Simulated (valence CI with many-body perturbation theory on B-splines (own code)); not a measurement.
**E1 line list for Sg XXIV**

Level of theory: valence CI with perturbative core correlation (CI+MBPT): five valence electrons over a frozen Dirac-Fock core [Xe] 4f14 5d10, radial functions for each j: 7 s, 7 p, 7 d, 7 f, 4 g, 2 h, with the one-electron correlation potential Σ1, the two-electron term Σ2, the three-electron term Σ3, Breit, model QED; selected CI, second order for the rest (own B-spline code, finite nucleus).

No measured spectrum was set against this ion. As an estimate, terms of the open shell hold to a few per cent of their energy, and close levels can change places; configurations with another count of f electrons can be misplaced by thousands of cm⁻¹. Core correlation moves these levels by up to 14000 cm⁻¹, and in measured spectra 5 to 20 % of such shifts remained as error; rates that hang on mixing are uncertain with them. Among the levels kept, up to 380 cm⁻¹ of a level comes from second order outside the variational space, and about a tenth of that is noise between levels of different J, which matters for small intervals. The start configuration was taken from a lighter ion of the sequence.

Lines 51 to 100 of 145 in falling wavelength, among levels below 145180 cm⁻¹, chosen from the strongest by gf and those to the six lowest levels. Wavelengths and rates use the calculated energies, so an error of 2000 cm⁻¹ moves a line at 233.6 nm by 4.7 % and its rate by three times that or more. Electric multipoles are in the length gauge, E1 and E2 with the static RPA response of the core. Weak lines are less certain than strong ones. Lines between different terms over intervals too small for the method are left out, as are lines whose strength nearly cancels. The highest levels of a list are the least certain.

Levels are named by their leading jj configuration (3d3/2^4 stands for four electrons in 3d with j = 3/2), which in mixed levels can hold well under half, so a name can repeat and another be missing. Letters in brackets count levels of one name in rising energy.

```tsv
λ vac (nm)	Upper	Lower	A (s⁻¹)	S (a.u.)
233.6	(5f5/2^3 5f7/2 6s) J=5/2 [b]	(5f5/2 5f7/2^2 6s^2) J=7/2 [a]	2.89e+02	1.09e-05
232.5	(5f5/2^3 5f7/2 6s) J=9/2 [a]	(5f5/2^2 5f7/2 6s^2) J=9/2 [b]	1.66e+03	1.03e-04
230.8	(5f5/2^3 5f7/2 6s) J=7/2 [b]	(5f5/2 5f7/2^2 6s^2) J=9/2 [a]	6.50e+02	3.15e-05
229.0	(5f5/2^4 6s) J=5/2	(5f5/2^2 5f7/2 6s^2) J=7/2 [b]	1.99e+03	7.07e-05
227.6	(5f5/2 5f7/2^2 6s^2) J=7/2 [b]	(5f5/2^4 6s) J=9/2	2.11e+02	9.81e-06
226.5	(5f5/2^3 5f7/2 6s) J=9/2 [b]	(5f5/2 5f7/2^2 6s^2) J=9/2 [a]	1.27e+04	7.30e-04
217.8	(5f5/2^4 6s) J=9/2	(5f5/2^2 5f7/2 6s^2) J=9/2 [a]	6.11e+03	3.12e-04
214.5	(5f5/2^3 5f7/2 6s) J=13/2	(5f5/2 5f7/2^2 6s^2) J=13/2 [a]	1.50e+03	1.02e-04
213.2	(5f5/2^3 5f7/2 6s) J=11/2 [b]	(5f5/2 5f7/2^2 6s^2) J=9/2 [a]	8.27e+02	4.75e-05
207.8	(5f5/2^3 5f7/2 6s) J=9/2 [a]	(5f5/2^2 5f7/2 6s^2) J=11/2 [b]	3.57e+03	1.58e-04
206.2	(5f5/2^4 6s) J=7/2	(5f5/2^3 6s^2) J=5/2	1.66e+01	5.76e-07
199.1	(5f5/2^4 6s) J=3/2	(5f5/2^2 5f7/2 6s^2) J=3/2 [a]	2.21e+03	3.44e-05
198.6	(5f5/2^4 6s) J=3/2	(5f5/2^2 5f7/2 6s^2) J=5/2 [a]	1.34e+04	2.08e-04
192.5	(5f5/2^4 6s) J=5/2	(5f5/2^2 5f7/2 6s^2) J=7/2 [a]	2.38e+03	5.03e-05
191.7	(5f5/2^3 5f7/2 6s) J=1/2	(5f5/2^2 5f7/2 6s^2) J=3/2 [b]	1.00e+04	6.96e-05
191.6	(5f5/2^3 5f7/2 6s) J=1/2	(5f5/2^2 5f7/2 6s^2) J=1/2	2.29e+04	1.59e-04
186.6	(5f5/2^3 5f7/2 6s) J=15/2	(5f5/2 5f7/2^2 6s^2) J=13/2 [a]	6.19e+02	3.18e-05
184.4	(5f5/2^4 6s) J=5/2	(5f5/2^2 5f7/2 6s^2) J=5/2 [a]	6.94e+02	1.29e-05
179.2	(5f5/2^3 5f7/2 6s) J=7/2 [a]	(5f5/2^2 5f7/2 6s^2) J=5/2 [b]	6.50e+03	1.48e-04
178.7	(5f5/2^3 5f7/2 6s) J=13/2	(5f5/2^2 5f7/2 6s^2) J=11/2 [b]	6.74e+02	2.66e-05
175.0	(5f5/2^3 5f7/2 6s) J=3/2	(5f5/2^2 5f7/2 6s^2) J=5/2 [b]	3.62e+03	3.83e-05
174.9	(5f5/2^3 5f7/2 6s) J=9/2 [a]	(5f5/2^2 5f7/2 6s^2) J=7/2 [b]	5.21e+02	1.37e-05
174.7	(5f5/2^3 5f7/2 6s) J=3/2	(5f5/2^2 5f7/2 6s^2) J=3/2 [b]	1.57e+04	1.65e-04
174.6	(5f5/2^3 5f7/2 6s) J=3/2	(5f5/2^2 5f7/2 6s^2) J=1/2	2.41e+04	2.53e-04
174.2	(5f5/2^3 5f7/2 6s) J=11/2 [b]	(5f5/2 5f7/2^2 6s^2) J=13/2 [a]	3.20e+03	1.00e-04
172.3	(5f5/2^3 5f7/2 6s) J=7/2 [b]	(5f5/2^2 5f7/2 6s^2) J=9/2 [b]	2.48e+03	5.01e-05
169.9	(5f5/2^3 5f7/2 6s) J=9/2 [b]	(5f5/2^2 5f7/2 6s^2) J=9/2 [b]	1.23e+03	2.97e-05
169.0	(5f5/2^4 6s) J=9/2	(5f5/2^2 5f7/2 6s^2) J=11/2 [a]	1.78e+02	4.23e-06
166.7	(5f5/2^3 5f7/2 6s) J=5/2 [a]	(5f5/2^2 5f7/2 6s^2) J=5/2 [b]	1.58e+04	2.17e-04
166.5	(5f5/2^3 5f7/2 6s) J=5/2 [a]	(5f5/2^2 5f7/2 6s^2) J=3/2 [b]	1.51e+04	2.07e-04
157.9	(5f5/2^3 5f7/2 6s) J=11/2 [a]	(5f5/2^2 5f7/2 6s^2) J=13/2	6.81e+02	1.59e-05
156.4	(5f5/2^3 5f7/2 6s) J=7/2 [b]	(5f5/2^2 5f7/2 6s^2) J=5/2 [b]	8.35e+04	1.26e-03
156.3	(5f5/2^3 5f7/2 6s) J=9/2 [b]	(5f5/2^2 5f7/2 6s^2) J=11/2 [b]	3.89e+03	7.33e-05
156.0	(5f5/2^3 5f7/2 6s) J=7/2 [a]	(5f5/2^2 5f7/2 6s^2) J=7/2 [b]	1.96e+04	2.94e-04
154.9	(5f5/2^3 5f7/2 6s) J=13/2	(5f5/2^2 5f7/2 6s^2) J=15/2	1.96e+03	5.04e-05
152.8	(5f5/2^3 5f7/2 6s) J=9/2 [a]	(5f5/2^2 5f7/2 6s^2) J=7/2 [a]	6.08e+04	1.07e-03
151.6	(5f5/2^3 5f7/2 6s) J=5/2 [b]	(5f5/2^2 5f7/2 6s^2) J=5/2 [b]	1.09e+04	1.13e-04
151.4	(5f5/2^3 5f7/2 6s) J=5/2 [b]	(5f5/2^2 5f7/2 6s^2) J=3/2 [b]	1.42e+03	1.46e-05
149.8	(5f5/2^3 5f7/2 6s) J=11/2 [b]	(5f5/2^2 5f7/2 6s^2) J=11/2 [b]	4.71e+03	9.38e-05
146.5	(5f5/2^3 5f7/2 6s) J=5/2 [a]	(5f5/2^2 5f7/2 6s^2) J=7/2 [b]	7.01e+02	6.53e-06
144.6	(5f5/2^4 6s) J=1/2	(5f5/2^2 5f7/2 6s^2) J=3/2 [b]	1.44e+04	4.31e-05
144.5	(5f5/2^3 5f7/2 6s) J=11/2 [a]	(5f5/2^2 5f7/2 6s^2) J=9/2 [a]	3.16e+02	5.65e-06
144.5	(5f5/2^4 6s) J=1/2	(5f5/2^2 5f7/2 6s^2) J=1/2	6.19e+04	1.84e-04
141.3	(5f5/2^3 5f7/2 6s) J=1/2	(5f5/2^2 5f7/2 6s^2) J=3/2 [a]	3.58e+03	9.96e-06
140.4	(5f5/2^4 6s) J=3/2	(5f5/2^3 6s^2) J=5/2	1.09e+05	5.95e-04
139.8	(5f5/2^3 5f7/2 6s) J=15/2	(5f5/2^2 5f7/2 6s^2) J=15/2	8.11e+02	1.75e-05
138.5	(5f5/2^3 5f7/2 6s) J=7/2 [b]	(5f5/2^2 5f7/2 6s^2) J=7/2 [b]	3.74e+04	3.92e-04
138.2	(5f5/2^3 5f7/2 6s) J=7/2 [a]	(5f5/2^2 5f7/2 6s^2) J=7/2 [a]	9.05e+04	9.43e-04
136.9	(5f5/2^3 5f7/2 6s) J=9/2 [b]	(5f5/2^2 5f7/2 6s^2) J=7/2 [b]	3.49e+02	4.42e-06
134.7	(5f5/2^3 5f7/2 6s) J=5/2 [b]	(5f5/2^2 5f7/2 6s^2) J=7/2 [b]	1.43e+04	1.03e-04
```

Time and hardware: the run behind this took 27 min of wall time on one thread of Arm Neoverse V1. The host was shared, so the time is rough.
